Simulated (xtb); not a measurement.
C20H40N4Ni, SMILES CC([N]1=CC=[N](C(C)(C)C)->[Ni]<-12<-[N](=CC=[N]->2C(C)(C)C)C(C)(C)C)(C)C, multiplicity 1. All values are semi-empirical tight-binding results from xtb (GFN2-xTB unless named), good for trends rather than for accurate numbers. Geometry: GFN2-xTB. The spin state was assumed, not searched. Other conformers were not sampled.

Optimised geometry:

Bond lengths (Å): Ni1–N6 1.992, Ni1–N9 1.993, Ni1–N38 1.992, Ni1–N41 1.992, C2–C3 1.536, C2–H14 1.087, C2–H15 1.088, C2–H16 1.087, C3–C4 1.536, C3–C5 1.532, C3–N6 1.457, C4–H17 1.087, C4–H18 1.088, C4–H19 1.088, C5–H20 1.088, C5–H21 1.092, C5–H22 1.087, N6–C7 1.303, C7–C8 1.414, C7–H23 1.089, C8–N9 1.303, C8–H24 1.089, N9–C10 1.457, C10–C11 1.536, C10–C12 1.536, C10–C13 1.532, C11–H25 1.088, C11–H26 1.087, C11–H27 1.087, C12–H28 1.088, C12–H29 1.087, C12–H30 1.088, C13–H31 1.088, C13–H32 1.087, C13–H33 1.092, C34–C35 1.532, C34–H46 1.088, C34–H47 1.092, C34–H48 1.087, C35–C36 1.536, C35–C37 1.536, C35–N38 1.457, C36–H49 1.087, C36–H50 1.088, C36–H51 1.087, C37–H52 1.087, C37–H53 1.088, C37–H54 1.088, N38–C39 1.303, C39–C40 1.414, C39–H55 1.089, C40–N41 1.303, C40–H56 1.089, N41–C42 1.457, C42–C43 1.536, C42–C44 1.532, C42–C45 1.536, C43–H57 1.088, C43–H58 1.087, C43–H59 1.088, C44–H60 1.092, C44–H61 1.088, C44–H62 1.087, C45–H63 1.087, C45–H64 1.087, C45–H65 1.088. Bond angles (°): N6–Ni1–N9 83.3, N6–Ni1–N38 123.5, N6–Ni1–N41 124.2, N9–Ni1–N38 124.4, N9–Ni1–N41 123.6, N38–Ni1–N41 83.4, C3–C2–H14 109.6, C3–C2–H15 110.0, C3–C2–H16 111.8, H14–C2–H15 108.7, H14–C2–H16 108.0, H15–C2–H16 108.6, C2–C3–C4 109.9, C2–C3–C5 109.2, C2–C3–N6 112.1, C4–C3–C5 109.5, C4–C3–N6 108.8, C5–C3–N6 107.2, C3–C4–H17 110.3, C3–C4–H18 110.7, C3–C4–H19 109.9, H17–C4–H18 108.7, H17–C4–H19 108.8, H18–C4–H19 108.4, C3–C5–H20 111.2, C3–C5–H21 109.1, C3–C5–H22 110.1, H20–C5–H21 109.4, H20–C5–H22 108.9, H21–C5–H22 108.1, Ni1–N6–C3 130.4, Ni1–N6–C7 110.1, C3–N6–C7 119.5, N6–C7–C8 118.3, N6–C7–H23 123.0, C8–C7–H23 118.7, C7–C8–N9 118.3, C7–C8–H24 118.7, N9–C8–H24 123.0, Ni1–N9–C8 110.0, Ni1–N9–C10 130.4, C8–N9–C10 119.5, N9–C10–C11 112.3, N9–C10–C12 108.7, N9–C10–C13 107.2, C11–C10–C12 109.9, C11–C10–C13 109.2, C12–C10–C13 109.5, C10–C11–H25 110.0, C10–C11–H26 109.6, C10–C11–H27 111.8, H25–C11–H26 108.7, H25–C11–H27 108.6, H26–C11–H27 108.0, C10–C12–H28 110.7, C10–C12–H29 110.3, C10–C12–H30 109.9, H28–C12–H29 108.7, H28–C12–H30 108.4, H29–C12–H30 108.9, C10–C13–H31 111.2, C10–C13–H32 110.1, C10–C13–H33 109.0, H31–C13–H32 108.9, H31–C13–H33 109.4, H32–C13–H33 108.1, C35–C34–H46 111.2, C35–C34–H47 109.0, C35–C34–H48 110.1, H46–C34–H47 109.4, H46–C34–H48 108.9, H47–C34–H48 108.1, C34–C35–C36 109.2, C34–C35–C37 109.5, C34–C35–N38 107.2, C36–C35–C37 109.9, C36–C35–N38 112.2, C37–C35–N38 108.7, C35–C36–H49 109.6, C35–C36–H50 110.0, C35–C36–H51 111.8, H49–C36–H50 108.7, H49–C36–H51 108.0, H50–C36–H51 108.6, C35–C37–H52 110.4, C35–C37–H53 110.7, C35–C37–H54 109.9, H52–C37–H53 108.7, H52–C37–H54 108.9, H53–C37–H54 108.3, Ni1–N38–C35 130.5, Ni1–N38–C39 110.0, C35–N38–C39 119.4, N38–C39–C40 118.3, N38–C39–H55 123.0, C40–C39–H55 118.7, C39–C40–N41 118.3, C39–C40–H56 118.7, N41–C40–H56 123.0, Ni1–N41–C40 110.0, Ni1–N41–C42 130.5, C40–N41–C42 119.4, N41–C42–C43 108.8, N41–C42–C44 107.2, N41–C42–C45 112.1, C43–C42–C44 109.5, C43–C42–C45 109.9, C44–C42–C45 109.2, C42–C43–H57 110.7, C42–C43–H58 110.3, C42–C43–H59 109.9, H57–C43–H58 108.7, H57–C43–H59 108.4, H58–C43–H59 108.8, C42–C44–H60 109.1, C42–C44–H61 111.2, C42–C44–H62 110.1, H60–C44–H61 109.4, H60–C44–H62 108.1, H61–C44–H62 108.9, C42–C45–H63 109.6, C42–C45–H64 111.8, C42–C45–H65 110.0, H63–C45–H64 108.0, H63–C45–H65 108.7, H64–C45–H65 108.6.
Charge 0, spin multiplicity 1.

For metal compounds this method's bond lengths and energies can be far off.

point group as xtb finds it: D2
orbital gap: 0.97 eV
zero-point energy: 354.7 kcal/mol
G − E(el) at 298.15 K (modified RRHO): 317.6 kcal/mol

Question: Give the atomic charges and the Wiberg bond orders between heavy atoms. (An estimate is asked for; the answer gives what the named calculation found.)

Answer: charges (e) Ni1 -0.54, C2 -0.11, C3 0.09, C4 -0.10, C5 -0.11, N6 -0.06, C7 0.04, C8 0.04, N9 -0.06, C10 0.09, C11 -0.11, C12 -0.10, C13 -0.11, H14 0.04, H15 0.04, H16 0.03, H17 0.03, H18 0.03, H19 0.05, H20 0.03, H21 0.09, H22 0.05, H23 0.01, H24 0.01, H25 0.04, H26 0.04, H27 0.03, H28 0.03, H29 0.03, H30 0.05, H31 0.03, H32 0.05, H33 0.09, C34 -0.11, C35 0.09, C36 -0.11, C37 -0.10, N38 -0.06, C39 0.04, C40 0.04, N41 -0.06, C42 0.09, C43 -0.10, C44 -0.11, C45 -0.11, H46 0.03, H47 0.09, H48 0.05, H49 0.04, H50 0.04, H51 0.03, H52 0.03, H53 0.03, H54 0.05, H55 0.01, H56 0.01, H57 0.03, H58 0.03, H59 0.05, H60 0.09, H61 0.03, H62 0.05, H63 0.04, H64 0.03, H65 0.04. Bond orders C2–C3 0.98, C3–C4 0.98, C3–C5 0.99, Ni1–N6 0.70, C3–N6 0.99, N6–C7 1.56, C7–C8 1.22, Ni1–N9 0.70, C8–N9 1.56, N9–C10 0.99, C10–C11 0.98, C10–C12 0.98, C10–C13 0.99, C34–C35 0.99, C35–C36 0.98, C35–C37 0.98, Ni1–N38 0.70, C35–N38 0.99, N38–C39 1.56, C39–C40 1.22, Ni1–N41 0.70, C40–N41 1.56, N41–C42 0.99, C42–C43 0.98, C42–C44 0.99, C42–C45 0.98.
